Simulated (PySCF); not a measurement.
Here is a job for PySCF.
```python
from pyscf import gto, scf, dft

mol = gto.Mole()
mol.atom = '''
    O    -1.05434669   -0.40745506   -0.12561844
    C    -0.10444344    0.40406092   -0.04683357
    O     1.11194808    0.18461227    0.15144752
    H    -0.91558100   -1.37692343   -0.02991756
    H    -0.37817902    1.46306326   -0.16957957
    H     1.45960960   -0.72776304    0.27386588
'''
mol.basis = 'def2-svp'
mol.charge = 1
mol.verbose = 4
mol.build()

mf = dft.RKS(mol)
mf.xc = 'm06l'
mf.kernel()
mf.analyze()
```

Problem. What is the computed HOMO energy (M06L/def2-SVP in PySCF)?

Solution. -16.88 eV

Problem. Give the HOMO-LUMO gap at the level M06L/def2-SVP.

Solution. 7.96 eV

Problem. What is the computed number of basis functions (M06L/def2-SVP)?

Solution. 57
